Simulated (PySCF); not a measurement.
# Computed vibrations of [Gd(HCOO)2]+

[Gd(HCOO)2]+ (singlet in the valence; each metal's 4f electrons, 7 of them, lie in its core potential, out of spins and levels). PySCF 2.14.0, RKS BP86, Gd lcecp-1-SVP with ECP53, O def2-SVP, C def2-SVP, H def2-SVP; non-relativistic Hamiltonian with scalar-relativistic core potentials where named; density fitting; no spin-orbit coupling. Central differences of gradients.

```xyz
9

Gd    0.0000    0.0000    0.0000
O     0.7889    0.7889    1.9793
O    -0.7889   -0.7889    1.9793
C     0.0000    0.0000    2.6244
H     0.0000    0.0000    3.7397
O     0.7889   -0.7889   -1.9793
O    -0.7889    0.7889   -1.9793
C     0.0000    0.0000   -2.6244
H     0.0000    0.0000   -3.7397
```

Run from Python with OMP_NUM_THREADS=2. Where DIIS fails, smearing, a level shift and second-order steps follow.
It took 110 s on 2 threads of Arm Neoverse V1 (shared host).

Q: What are the harmonic wavenumbers and infrared intensities?

A: Modes are labelled in D2d; negative numbers are unstable modes, those under 60 cm⁻¹ near the noise; a finer grid moves soft modes by up to 10 cm⁻¹.
```
cm⁻¹  km/mol  symmetry
 -28       –         e
 -28       –         e
  99     0.0        b1
 247    28.9         e
 247    28.9         e
 317     0.0        a1
 343    10.8         e
 343    10.8         e
 377   137.9        b2
 779   155.4        b2
 802     0.0        a1
1024     0.5         e
1024     0.5         e
1274   102.7         e
1274   102.7         e
1328   335.0        b2
1333     0.0        a1
1473   241.6         e
1473   241.6         e
3030     7.8        b2
3031     0.0        a1
```

Q: Is this a minimum?

A: Probably not: 2 unstable, though so soft as to be near the noise; the lowest moves the atoms so:
```
Gd   0.01  0.12  0.00
O    0.02 -0.17  0.17
O    0.02 -0.17 -0.17
C    0.02 -0.29  0.00
H   -0.01 -0.52  0.00
O   -0.05 -0.18  0.14
O   -0.05 -0.18 -0.14
C   -0.07 -0.30  0.00
H   -0.10 -0.53  0.00
```

An lcecp potential fixes the number of 4f electrons, so in runs with it no electron can move into or out of that shell.
